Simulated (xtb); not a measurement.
Relaxation of C2H10OSi2 (intended: SMILES C[SiH2][Si@@H](C)O; H14 moved onto O5). Method: GFN2-xTB in xtb 6.7.1.

```bash
xtb start.xyz --gfn 2 --chrg 0 --uhf 0 --ohess vtight --cycles 600 --iterations 500
```

```xyz
15

C      0.549126     1.498250    -1.439348
Si    -0.255428    -0.184398    -1.384740
Si    -0.430308    -0.845146     0.740671
C      1.272222    -0.922360     1.500871
O     -1.394040     0.275889     1.611997
H      0.631443     1.834259    -2.493218
H      1.561500     1.438270    -0.989685
H     -0.067694     2.221045    -0.866841
H     -1.595203    -0.108138    -1.985222
H      0.569070    -1.146824    -2.129845
H     -1.051691    -2.176753     0.792444
H      1.898455    -1.639445     0.931629
H      1.191139    -1.257165     2.555365
H     -0.590441     0.795368     1.965126
H     -2.288278     0.217100     1.190751
```

Output:

```
   -------------------------------------------------
          |                Calculation Setup                |
           -------------------------------------------------

          program call               : xtb start.xyz --gfn 2 --chrg 0 --uhf 0 --ohess vtight --cycles 600 --iterations 500
          coordinate file            : start.xyz


           -------------------------------------------------
          |                 G F N 2 - x T B                 |
           -------------------------------------------------

        Reference                      10.1021/acs.jctc.8b01176
      * Hamiltonian:
        H0-scaling (s, p, d)           1.850000    2.230000    2.230000
        zeta-weighting                 0.500000
      * Dispersion:
        s8                             2.700000
        a1                             0.520000
        a2                             5.000000
        s9                             5.000000
      * Repulsion:
        kExp                           1.500000    1.000000
        rExp                           1.000000
      * Coulomb:
        alpha                          2.000000
        third order                    shell-resolved
        anisotropic                    true
        a3                             3.000000
        a5                             4.000000
        cn-shift                       1.200000
        cn-exp                         4.000000
        max-rad                        5.000000


          ...................................................
          :                      SETUP                      :
          :.................................................:
          :  # basis functions                  42          :
          :  # atomic orbitals                  40          :
          :  # shells                           22          :
          :  # electrons                        32          :
          :  max. iterations                   500          :
          :  Hamiltonian                  GFN2-xTB          :
          :  restarted?                      false          :
          :  GBSA solvation                  false          :
          :  PC potential                    false          :
          :  electronic temp.          300.0000000     K    :
          :  accuracy                    1.0000000          :
          :  -> integral cutoff          0.2500000E+02      :
          :  -> integral neglect         0.1000000E-07      :
          :  -> SCF convergence          0.1000000E-05 Eh   :
          :  -> wf. convergence          0.1000000E-03 e    :
          :  Broyden damping             0.4000000          :
          :  net charge                          0          :
          :  unpaired electrons                  0          :
          ...................................................

 iter      E             dE          RMSdq      gap      omega  full diag
   1    -16.7006038 -0.167006E+02  0.579E+00    4.52       0.0  T
   2    -16.7554609 -0.548571E-01  0.928E+00    1.26       1.0  T
   3    -16.8472067 -0.917459E-01  0.788E+00    1.49       1.0  T
   4    -16.4420033  0.405203E+00  0.867E+00    1.19       1.0  T
   5    -16.8980334 -0.456030E+00  0.133E+00    2.25       1.0  T
   6    -16.9008421 -0.280869E-02  0.757E-01    2.14       1.0  T
   7    -16.9011930 -0.350903E-03  0.440E-01    2.14       1.0  T
   8    -16.9011009  0.921066E-04  0.219E-01    2.16       1.0  T
   9    -16.9012160 -0.115075E-03  0.100E-01    2.19       1.0  T
  10    -16.9012300 -0.140576E-04  0.627E-02    2.17       1.0  T
  11    -16.9012306 -0.598031E-06  0.255E-02    2.16       1.0  T
  12    -16.9012328 -0.213845E-05  0.119E-02    2.16       2.2  T
  13    -16.9012335 -0.735778E-06  0.570E-03    2.17       4.5  T
  14    -16.9012336 -0.947298E-07  0.329E-03    2.17       7.8  T
  15    -16.9012336 -0.492814E-07  0.143E-03    2.17      18.0  T
  16    -16.9012337 -0.510547E-08  0.206E-04    2.17     125.5  T
  17    -16.9012337  0.130207E-10  0.143E-04    2.17     180.5  T

   *** convergence criteria satisfied after 17 iterations ***

         #    Occupation            Energy/Eh            Energy/eV
      -------------------------------------------------------------
         1        2.0000           -0.7914937             -21.5376
       ...           ...                  ...                  ...
        10        2.0000           -0.4544988             -12.3675
        11        2.0000           -0.4118038             -11.2058
        12        2.0000           -0.3946653             -10.7394
        13        2.0000           -0.3875273             -10.5452
        14        2.0000           -0.3728291             -10.1452
        15        2.0000           -0.3272278              -8.9043
        16        2.0000           -0.2727164              -7.4210 (HOMO)
        17                         -0.1930293              -5.2526 (LUMO)
        18                         -0.1633329              -4.4445
[...]
     #   Z          #   Z                                           value/Å
     1   6 C        2  14 Si                                      1.8965570
     2  14 Si       3  14 Si                                      2.2928995 (max)
     3  14 Si       4   6 C                                       1.7618324
     1   6 C        6   1 H                                       1.0865387
     1   6 C        7   1 H                                       1.0863686
     1   6 C        8   1 H                                       1.0860286
     2  14 Si       9   1 H                                       1.4753483
     2  14 Si      10   1 H                                       1.4779412
     3  14 Si      11   1 H                                       1.4740192
     4   6 C       12   1 H                                       1.0786439
     4   6 C       13   1 H                                       1.0783279
     5   8 O       14   1 H                                       0.9591217 (min)
     5   8 O       15   1 H                                       0.9608402

 * 5 distinct bonds (by element types)

   Z      Z             #   av. dist./Å        max./Å        min./Å
   1 H    6 C           5     1.0831816     1.0865387     1.0783279
   1 H    8 O           2     0.9599810     0.9608402     0.9591217
   1 H   14 Si          3     1.4757696     1.4779412     1.4740192
   6 C   14 Si          2     1.8291947     1.8965570     1.7618324
  14 Si  14 Si          1     2.2928995     2.2928995     2.2928995

           -------------------------------------------------
          |               Frequency Printout                |
           -------------------------------------------------
 projected vibrational frequencies (cm⁻¹)
eigval :       -0.00    -0.00    -0.00     0.00     0.00     0.00
eigval :       26.56    60.62    76.35    96.77   110.90   126.13
eigval :      156.71   179.30   249.21   291.18   360.14   400.42
eigval :      427.95   466.59   553.88   571.61   610.65   659.75
eigval :      753.16   775.30   810.97   833.03   838.08  1082.17
eigval :     1375.55  1415.18  1496.99  1498.46  1525.54  2121.19
eigval :     2134.23  2147.16  3028.00  3034.33  3041.40  3055.24
eigval :     3079.21  3607.79  3644.22
 reduced masses (amu)
   1: 16.53   2: 17.51   3: 18.81   4: 17.89   5: 19.53   6: 14.28   7: 11.45   8: 15.84
   9: 13.20  10:  6.96  11:  8.47  12: 13.24  13:  2.01  14: 16.48  15:  3.78  16:  3.79
Molecule has no symmetry elements
It seems to be the C1 point group
  17:  2.42  18:  6.27  19:  3.76  20: 22.27  21:  1.28  22:  2.54  23:  1.98  24:  2.18
  25: 15.20  26:  4.56  27:  2.85  28:  3.85  29:  4.69  30: 15.08  31:  3.05  32:  3.64
  33:  1.60  34:  1.60  35:  2.12  36:  1.98  37:  1.87  38:  1.75  39:  1.88  40:  1.75
  41:  1.55  42:  1.52  43:  2.09  44:  1.84  45:  1.85
 IR intensities (km·mol⁻¹)
   1:  0.13   2:  0.13   3:  0.09   4:  0.15   5:  0.08   6:  0.30   7:  0.68   8:  3.02
   9: 40.32  10: 10.28  11: 24.18  12: 38.97  13:  7.24  14: 12.50  15: 51.68  16: 85.18
  17:286.02  18: 63.22  19: 35.06  20:  8.06  21:  5.32  22: 22.96  23:135.79  24:249.65
  25: 88.63  26:215.88  27:145.64  28: 69.53  29:206.38  30: 60.32  31:  4.04  32:  3.10
  33:  0.54  34:  0.13  35:115.14  36:321.94  37:504.81  38:382.58  39: 44.49  40: 30.96
  41: 15.70  42: 15.60  43: 35.82  44: 23.13  45: 24.89
 Raman intensities (Ä⁴*amu⁻¹)
   1:  0.00   2:  0.00   3:  0.00   4:  0.00   5:  0.00   6:  0.00   7:  0.00   8:  0.00
   9:  0.00  10:  0.00  11:  0.00  12:  0.00  13:  0.00  14:  0.00  15:  0.00  16:  0.00
  17:  0.00  18:  0.00  19:  0.00  20:  0.00  21:  0.00  22:  0.00  23:  0.00  24:  0.00
  25:  0.00  26:  0.00  27:  0.00  28:  0.00  29:  0.00  30:  0.00  31:  0.00  32:  0.00
  33:  0.00  34:  0.00  35:  0.00  36:  0.00  37:  0.00  38:  0.00  39:  0.00  40:  0.00
  41:  0.00  42:  0.00  43:  0.00  44:  0.00  45:  0.00
 output can be read by thermo (or use thermo option).
 writing <g98.out> molden fake output.
 recommended (thermochemical) frequency scaling factor: 1.0
           -------------------------------------------------
          |             Thermodynamic Functions             |
           -------------------------------------------------

c1  symmetry found (for desy threshold:  0.10E+00) used in thermo

          ...................................................
          :                      SETUP                      :
          :.................................................:
          :  # frequencies                          39      :
          :  # imaginary freq.                       0      :
          :  linear?                             false      :
          :  only rotor calc.                    false      :
          :  symmetry                               c1      :
          :  rotational number                       1      :
          :  scaling factor                  1.0000000      :
          :  rotor cutoff                   50.0000000 cm⁻¹ :
          :  imag. cutoff                  -20.0000000 cm⁻¹ :
          :.................................................:

    mode    ω/cm⁻¹     T·S(HO)/kcal·mol⁻¹    T·S(FR)/kcal·mol⁻¹   T·S(vib)
   ------------------------------------------------------------------------
       1     26.56    -1.80999 (  7.38%)    -1.24321 ( 92.62%)    -1.28503
       2     60.62    -1.32285 ( 68.36%)    -0.99918 ( 31.64%)    -1.22045
       3     76.35    -1.18744 ( 84.46%)    -0.93092 ( 15.54%)    -1.14758
       4     96.77    -1.04901 ( 93.35%)    -0.86075 (  6.65%)    -1.03648
       5    110.90    -0.96989 ( 96.03%)    -0.82038 (  3.97%)    -0.96396
       6    126.13    -0.89570 ( 97.59%)    -0.78229 (  2.41%)    -0.89297
       7    156.71    -0.77195 ( 98.97%)    -0.71801 (  1.03%)    -0.77140
       8    179.30    -0.69638 ( 99.40%)    -0.67813 (  0.60%)    -0.69627
       9    249.21    -0.51763 ( 99.84%)    -0.58063 (  0.16%)    -0.51773
      10    291.18    -0.43742 ( 99.91%)    -0.53453 (  0.09%)    -0.43750
   ------------------------------------------------------------------------

   temp. (K)  partition function   enthalpy   heat capacity  entropy
                                   cal/mol     cal/K/mol   cal/K/mol   J/K/mol
 298.15  VIB  0.240E+05             5680.785     31.335     36.784
         ROT  0.313E+06              888.752      2.981     28.127
         INT  0.750E+10             6569.538     34.316     64.910
         TR   0.106E+28             1481.254      4.968     39.881
         TOT                        8050.7915    39.2845   104.7916   438.4478

       T/K    H(0)-H(T)+PV         H(T)/Eh          T*S/Eh         G(T)/Eh
   ------------------------------------------------------------------------
    298.15    0.128298E-01    0.119270E+00    0.497898E-01    0.694803E-01
   ------------------------------------------------------------------------

         :::::::::::::::::::::::::::::::::::::::::::::::::::::
         ::                  THERMODYNAMIC                  ::
         :::::::::::::::::::::::::::::::::::::::::::::::::::::
         :: total free energy         -16.743766173606 Eh   ::
         ::.................................................::
         :: total energy              -16.813246496203 Eh   ::
         :: zero point energy           0.106440416728 Eh   ::
         :: G(RRHO) w/o ZPVE           -0.036960094131 Eh   ::
         :: G(RRHO) contrib.            0.069480322597 Eh   ::
         :::::::::::::::::::::::::::::::::::::::::::::::::::::

optimized geometry written to: xtbopt.xyz


           -------------------------------------------------
          | TOTAL ENERGY              -16.813246496203 Eh   |
          | TOTAL ENTHALPY            -16.693976326626 Eh   |
          | TOTAL FREE ENERGY         -16.743766173606 Eh   |
          | GRADIENT NORM               0.000026370503 Eh/α |
          | HOMO-LUMO GAP               2.629351328729 eV   |
           -------------------------------------------------
```

Outcome: it ends as a complex of C2H8Si2 + H2O (closest contact Si3···O5 2.8 Å), SMILES C=[SiH][SiH2]C.O; minimum of the loosely bound pieces. Distances between the pieces and their soft modes are only loosely converged. Another start of this set ends 39.6 kcal/mol lower at this level (C[C@@H](O)[SiH2][SiH3]; C1). Bonds are judged by distance (1.2 times the sum of covalent radii, 1.32 for bridging hydrogen, 1.5 where pieces are held stiffly; atoms across a flat four-ring of two O, N, S or halogen bridges, and doubly bridged s-block atoms, are not joined).
